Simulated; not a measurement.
The numbers below are computed, except where a source is named.
No3+, 99 electrons, occupied as [Rn] 5f11 6d1 7p1 (not the ground configuration). Code: a radial shooting solver on a logarithmic mesh with Libxc functionals. Model: scalar-relativistic Kohn-Sham, r2SCAN, spin-polarised, spherical densities, finite nucleus; open shells are filled with parallel spins first (spin-orbit coupling, left out, can overturn this in heavy ions); meta-GGA in the generalised Kohn-Sham scheme; Fermi nuclear charge, rms radius 5.9 fm (estimated from 0.836 A^(1/3) + 0.57 fm).

Radial electron density D(r) = 4 pi r^2 rho(r):

| r (bohr) | D(r) (e/bohr) | spin D(r) |
|---|---|---|
| 0.002808 | 106.4 | -0.000150 |
| 0.003836 | 130.3 | -0.000118 |
| 0.005283 | 148.2 | 0.0000203 |
| 0.007218 | 153.0 | 0.000350 |
| 0.00994 | 143.8 | 0.00101 |
| 0.01369 | 132.5 | 0.00211 |
| 0.0187 | 141.7 | 0.00355 |
| 0.02575 | 179.2 | 0.00536 |
| 0.03518 | 207.0 | 0.00884 |
| 0.04845 | 185.9 | 0.0222 |
| 0.06672 | 164.5 | 0.0712 |
| 0.09115 | 196.5 | 0.215 |
| 0.1255 | 183.8 | 0.575 |
| 0.1715 | 132.4 | 1.08 |
| 0.2362 | 152.3 | 0.992 |
| 0.3252 | 113.1 | 0.0704 |
| 0.4443 | 58.20 | 0.674 |
| 0.6119 | 54.50 | 3.18 |
| 0.8359 | 35.94 | 3.82 |
| 1.151 | 19.58 | 2.50 |
| 1.573 | 9.162 | 1.25 |
| 2.166 | 2.468 | 0.727 |
| 2.983 | 0.7505 | 0.617 |
| 4.075 | 0.3173 | 0.314 |
| 5.611 | 0.04687 | 0.0469 |
| 7.666 | 0.001517 | 0.00152 |

D(r) has 5 maxima, at r = 0.00682, 0.0363, 0.104, 0.248, 0.556 bohr, and minima at 0.0146, 0.0641, 0.178, 0.501 bohr, inside which lie 1.81, 10.69, 30.25, 63.44 electrons.

Cost: the run behind this needed 0.31 s of wall time on one thread (processor not recorded).
